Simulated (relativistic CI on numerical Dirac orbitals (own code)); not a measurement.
## Db⁴³⁺: sensitivity of the levels to the model

Base calculation: Dirac-Coulomb-Breit CI, orbitals from a KLI potential per configuration, a model potential for QED, unscaled Slater integrals.

Configurations in the expansion (outside the closed core [Kr]): 4d10 4f14 5s2, 4d10 4f14 5s 5p, 4d10 4f14 5s 5d, 4d10 4f14 5s 5f, 4d10 4f14 5s 5g, 4d10 4f14 5p 5d, 4d10 4f13 5s2 5p, 4d10 4f14 5s 6s, 4d10 4f13 5s2 5d, 4d10 4f14 5p 5g, 4d10 4f14 5d 5f, 4d10 4f14 5s 6p, 4d10 4f13 5s2 5f, 4d10 4f14 5s 6d, 4d9 4f14 5s2 5p, 4d10 4f13 5s2 6s, 4d10 4f14 5s 6f, 4d10 4f14 5p2, 4d10 4f13 5p3, 4d10 4f14 5d2, 4d10 4f13 5p 5d2, 4d10 4f14 5f2, 4d10 4f13 5p 5f2, 4d10 4f14 5p 5f, 4d10 4f13 5p2 5f, 4d10 4f14 5g2, 4d10 4f13 5p 5g2, 4d10 4f14 5d 5g, 4d10 4f13 5p 5d 5g. Double excitations out of closed p, d and f shells are left out; levels of such configurations are missing from the list, as are those of other unlisted configurations, and high levels can miss mixing partners. These lack a partner that the ground configuration has and come out too high: 4d10 4f13 5s2 5d, 4d9 4f14 5s2 5p, 4d10 4f13 5s2 6s, 4d10 4f13 5s2 5f.

Variants: (1) non-relativistic limit; (2) one mean potential for all configurations. Shifts of the energy above 4d10 4f14 5s2 1S_0, in eV, for the lowest level and the first level of each name with at least 55 % of one term (blank where a level changes its place among those of its configuration and J or its character, or is not in the variant):

| Level | Base | Δ(1) | Δ(2) |
| --- | --- | --- | --- |
| 4d10 4f14 5s2 1S_0 | 0.000 | 0.000 | 0.000 |
| 4d10 4f14 5s 5p 3P°_0 | 86.727 | -18.849 | -0.028 |
| 4d10 4f14 5s 5p 3P°_1 | 93.613 | -25.735 | -0.028 |
| 4d10 4f14 5p2 3P_0 | 195.106 | -46.363 | -0.049 |
| 4d10 4f14 5s 5p 3P°_2 | 265.873 | -197.995 | -0.024 |
| 4d10 4f14 5s 5p 1P°_1 | 278.814 | -192.387 | -0.022 |
| 4d10 4f14 5p2 3P_1 | 367.604 | -218.861 | -0.019 |
| 4d10 4f14 5p2 1D_2 | 369.091 |  | -0.024 |
| 4d10 4f13 5s2 5p 3D_3 | 396.051 |  | +0.769 |
| 4d10 4f14 5s 5d 3D_1 | 417.996 | -207.501 | -0.084 |
| 4d10 4f14 5s 5d 3D_2 | 420.756 | -210.261 | +0.058 |
| 4d10 4f13 5s2 5p 3G_3 | 421.667 |  | +0.949 |
| 4d10 4f14 5s 5d 3D_3 | 449.727 | -239.232 | -0.078 |
| 4d10 4f14 5s 5d 1D_2 | 455.729 | -234.120 | -0.073 |

At this charge energies of transitions that change n are usually good to better than 1 %, and those within a shell (Δn = 0) to a few per cent.

Ionisation energy from the two ground configurations alone: base 1917.22 eV.

LS names give the leading component of a level, which can be under half, so a name can repeat, a term be missing and a line seem to break the LS rules.

Cost: 3 timed runs behind this took 5 to 8.5 s of wall time each, on one thread of Intel Xeon Platinum 8375C (Ice Lake). The hosts were shared with other jobs.
